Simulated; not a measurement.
Ac74+, 15 electrons, occupied as [Ne] 3s2 3p3 (the NIST ground configuration).

Method: Dirac Kohn-Sham, LB94 model potential, spin-unpolarised, spherical densities, finite nucleus; open shells fill j = l - 1/2 first; Fermi nuclear charge, rms radius 5.6697 fm; computed with a radial shooting solver on a logarithmic mesh with Libxc functionals.

Energy parts (eV):
| part | energy |
|---|---|
| kinetic | 647340.60 |
| electron-nucleus | -1194465.50 |
| Hartree | 42162.74 |
(The LB94 potential has no energy functional, so no total or exchange-correlation energy is given.)

Orbitals (lengths in bohr, moments of r in powers of bohr; <r^-3> diverges for s and p1/2; r(90%) holds 90 % of the orbital's charge):
| orbital | occ. | eigenvalue (eV) | r(90%) | <r^-3> | small-component weight |
|---|---|---|---|---|---|
| 1s1/2 | 2 | -113861.7 | 0.0264 | - | 1.18e-01 |
| 2s1/2 | 2 | -26299.36 | 0.0926 | - | 2.81e-02 |
| 2p1/2 | 2 | -25678.30 | 0.0803 | - | 2.82e-02 |
| 2p3/2 | 4 | -22338.77 | 0.0927 | 32260 | 2.43e-02 |
| 3s1/2 | 2 | -10576.22 | 0.212 | - | 1.10e-02 |
| 3p1/2 | 2 | -10348.71 | 0.202 | - | 1.10e-02 |
| 3p3/2 | 1 | -9447.568 | 0.221 | 9447 | 9.90e-03 |

The highest occupied level is 3p3/2 at -9447.6 eV. Summed over all electrons, <r^2> = 0.1464 bohr^2, which gives a Langevin (diamagnetic) susceptibility term of -0.116 x 10^-6 cm^3/mol. For comparison, the ionisation energy in NIST's Atomic Spectra Database is 9440 eV (theoretical). In exact Kohn-Sham theory the highest level is minus the ionisation energy, but local and semilocal functionals leave it too shallow, through self-interaction and a potential that decays too fast; potentials with the right tail come closer. The electron density at the nucleus is 4.836e+06 e/bohr^3.

Beside tabulated values, note that spin-unpolarised runs miss the spin-polarisation part of the exchange energy of open shells.

Run time: the calculation behind this took 0.05 s of wall time on one thread (processor not recorded).
